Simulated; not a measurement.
Hs2+, 106 electrons, occupied as [Rn] 5f14 6d4 7s1 7p1 (not the ground configuration). Method: scalar-relativistic Kohn-Sham, BLYP, spin-polarised, spherical densities, finite nucleus; open shells are filled with parallel spins first (spin-orbit coupling, left out, can overturn this in heavy ions); Fermi nuclear charge, rms radius 5.97 fm (estimated from 0.836 A^(1/3) + 0.57 fm); computed with a radial shooting solver on a logarithmic mesh with Libxc functionals.

Normalised radial functions P(r) = r R(r), r in bohr:

```
   r/bohr * 6d up, o 7s up, + 6d down (the largest magnitude, 0.839, reaches the edge; | marks zero, & curves that meet)
0.0005433                             &o
0.0007423                             &o
 0.001022                             & o
 0.001408                             & o
 0.001923                             & o
 0.002648                             & o
 0.003647                             & o
 0.004983                             & o
 0.006862                             & o
  0.00945                             &o
  0.01291                            o&
  0.01778                           o |&
  0.02448                          o  | &
  0.03345                          o  |  &
  0.04606                             o    &
  0.06343                             |  o  &
  0.08666                             |   o*+
   0.1193                             |&
   0.1643                       &o    |
   0.2245                    +*  o    |
   0.3092                            &|   o
   0.4224                             |       o &
   0.5817                          o  |          *+
   0.8011                o         +* |
    1.094         +*            o     |
    1.507  &                          |             o
    2.076      *+                     |                        o
    2.836                &            |                   o
    3.905                        +*   |        o
    5.377                            &| o
    7.346                             &
    10.12                             &
```

6d up: eigenvalue -26.827 eV, 3 radial nodes at r = 0.124, 0.320, 0.766 bohr, <r> = 1.84 bohr, 90 % of the charge inside 2.73 bohr. 7s up: eigenvalue -26.770 eV, 6 radial nodes at r = 0.0111, 0.0479, 0.124, 0.269, 0.550, 1.21 bohr, <r> = 2.42 bohr, 90 % of the charge inside 3.43 bohr. 6d down (empty): eigenvalue -24.034 eV, 3 radial nodes at r = 0.124, 0.319, 0.765 bohr, <r> = 1.84 bohr, 90 % of the charge inside 2.75 bohr.

Cost: the run behind this needed 1 s of wall time on one thread (processor not recorded).
